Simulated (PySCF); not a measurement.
Match the calculated data to a structure.

All candidates are C3H6Si.

| technique | computed result |
| --- | --- |
| Dipole | 0.39 D [CAM-B3LYP/def2-SVPD] |
| NMR, other nuclei | isotropic shieldings of nuclei other than C and H, by class: 494 (1 Si) ppm [GIAO PBE0/pcSseg-1] |
| UV, first state | lowest singlet excitation: 5.27 eV (235 nm, f = 0.000) [TDDFT CAM-B3LYP/def2-SVPD] |
| UV, strongest line | among the 8 lowest singlet transitions: S3 at 6.47 eV (192 nm, f = 0.229) [TDDFT CAM-B3LYP/def2-SVPD] |
| Triplet | lowest triplet excitation (Tamm–Dancoff): 4.11 eV [TDA CAM-B3LYP/def2-SVPD] |
| 13C NMR | chemical shifts (computed TMS as zero) by class: 144.7 (1 C), 133.3 (1 C), 2.4 (1 C) ppm [GIAO PBE0/pcSseg-1] |
| Rotational structure | rotational constants A, B, C: 13.084, 4.509, 3.576 GHz [GFN2-xTB] |

The electronic properties come from PySCF, for the isolated species, density fitting. Levels stand in brackets. Geometry: GFN2-xTB; no solvent, vibrations or thermal averaging. NMR classes are plain means over equivalent atoms (diastereotopic ones count apart unless rotation or inversion swaps them), as if these changed places fast.

**Question.** Which candidate is it?
A. `C=C1C[SiH2]1`
B. `[SiH3]C1C=C1`
C. `C#CC[SiH3]`

**Answer.** A. It is `C=C1C[SiH2]1`. Numbering: `[CH2:1]=[C:2]1[CH2:3][SiH2:4]1`. Its formula, C3H6Si, gives 2 degrees of unsaturation: 1 ring and 1 π bond in the structure found. 3 carbons fall into 3 classes; from least to most shielded: fully substituted alkene carbon [C2] (144.7 ppm), terminal =CH2 carbon [C1] (133.3 ppm), ring sp3 carbon bound to silicon [C3] (2.4 ppm). The other shieldings belong to: 494 ppm, SiH2 silicon [Si4]. The optimised geometry has point group Cs and is an asymmetric top.

The others, at the same levels:
- `C#CC[SiH3]` fails: its computed 13C shifts are 85.8 (1 C), 73.3 (1 C), -0.5 (1 C) ppm, rotational constant A is 18.224 GHz (against 13.084 GHz) and smallest rotational constant is 2.677 GHz (against 3.576 GHz).
- `[SiH3]C1C=C1` fails: it has 2 carbon classes against 3; its computed 13C shifts are 121.0 (2 C), 1.0 (1 C) ppm, rotational constant A is 17.528 GHz (against 13.084 GHz) and smallest rotational constant is 3.431 GHz (against 3.576 GHz).

Wall time of the runs with 10 atoms in the input: TDDFT B3LYP/def2-SVPD, 14 s; PBE0/pcSseg-1 NMR shielding (3 runs), 12 to 24 s each; TDDFT CAM-B3LYP/def2-SVPD, 19 s; TDDFT PBE0/def2-SVPD, 27 s. They ran on one thread of Arm Neoverse N1 (where recorded). This isn't a like-for-like benchmark. Some hosts were shared with other jobs, which can slow a run.
